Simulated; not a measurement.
Reactions of CH₆BNSi (`C=NB[SiH3]`).

Calculated with an electronic-structure code (gas phase, PBE0-D4/def2-TZVP geometries, no zero-point term in ΔE). CCSD(T)/CBS is the MP2 limit (def2-TZVPP, def2-QZVPP) plus CCSD(T) − MP2 in def2-TZVPP, frozen cores. This one scheme is used for every species, atoms too. Open shells (•) are unrestricted, without spin–orbit coupling. Spin–orbit coupling would lower the free atoms: a little for B, C, Si. For As outer-core shells are correlated without core-valence functions, so the limit isn't a true one: a few kJ/mol of doubt a bond, and 10 to 20 or more in all where bonds break to atoms. Scalar relativity is left out up to krypton. Each species was taken in one conformer, which may not be the lowest.

Question: Order these by ΔE at CCSD(T)/CBS, lowest first. (Best estimate.)
A. `C=NB[SiH3]` → B• + C• + 6 H• + N• + Si•
B. `C=NB[SiH3]` + `C=[CH][AlH2]` → `[AlH2]/[CH]=C/B[SiH3]` + `C=N`
C. `C=NB[SiH3]` + `[SiH3]Cl` → `[SiH3]B[SiH2]Cl` + `C=N`
D. `C=NB[SiH3]` + `BO` → `BOB[SiH3]` + `C=N`
E. `C=NB[SiH3]` → `BN=C` + `[SiH2]`
F. `C=NB[SiH3]` + H–F → `C=NBF` + SiH₄
G. `C=NB[SiH3]` + `C1[SiH2][AsH]1` → `[SiH3][As]1C[SiH2]1` + `BN=C`
H. `C=NB[SiH3]` → `CB1N[SiH2]1`

Answer: F (-117.1 kJ/mol), H (-90.4 kJ/mol), G (-47.4 kJ/mol), D (+27.3 kJ/mol), B (+110.4 kJ/mol), C (+141.7 kJ/mol), E (+230.1 kJ/mol), A (+3530.3 kJ/mol).

Largest T1 diagnostic: 0.017, for `C=NB[SiH3]`.

Wall-clock times of runs on species here (2 to 13 atoms): PBE0-D4/def2-TZVPP single point (16 runs), 0.15 to 6.5 s each; PBE0-D4/def2-TZVP vibrational analysis (15 runs), 0.9 s to 5.2 min each. They ran on 2 to 4 threads of various AMD EPYC, Arm Neoverse and Intel Xeon processors (where recorded). Some hosts were shared, and the program was a development build.
